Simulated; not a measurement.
Lr59+, 44 electrons, occupied as [Kr] 4d8 (the NIST ground configuration). All-electron calculation, scalar-relativistic Kohn-Sham, BLYP, spin-polarised, spherical densities, finite nucleus; open shells are filled with parallel spins first (spin-orbit coupling, left out, can overturn this in heavy ions); Fermi nuclear charge, rms radius 5.95 fm (estimated from 0.836 A^(1/3) + 0.57 fm). Program: a radial shooting solver on a logarithmic mesh with Libxc functionals.

Unscreened Slater integrals over Kohn-Sham orbitals (cm^-1). They are taken over the spin-up orbitals. Empty in this configuration: 5s.

integral    value
F0(4d,4d)  735810
F2(4d,4d)  373180
F4(4d,4d)  254480
F0(4d,4p)  733790
F2(4d,4p)  373480
G1(4d,4p)  463620
G3(4d,4p)  297400
F0(4d,4s)  758500
G2(4d,4s)  375720
F0(4d,5s)  531290
G2(4d,5s)   64936
F0(4p,4p)  734180
F2(4p,4p)  379710
F0(4p,4s)  758130
G1(4p,4s)  499830
F0(4p,5s)  531110
G1(4p,5s)   57491
F0(4s,4s)  786110
F0(4s,5s)  539430
G0(4s,5s)   41345
F0(5s,5s)  451440

Derived for the open shells (J is the average intra-shell exchange parameter used in DFT+U). 4d: Racah B = F2/49 - 5 F4/441 = 4731 cm^-1, C = 35 F4/441 = 20200 cm^-1, C/B = 4.27, F4/F2 = 0.682, J = (F2 + F4)/14 = 44830 cm^-1.

Timing: the calculation behind this took 0.2 s of wall time on one thread (processor not recorded).
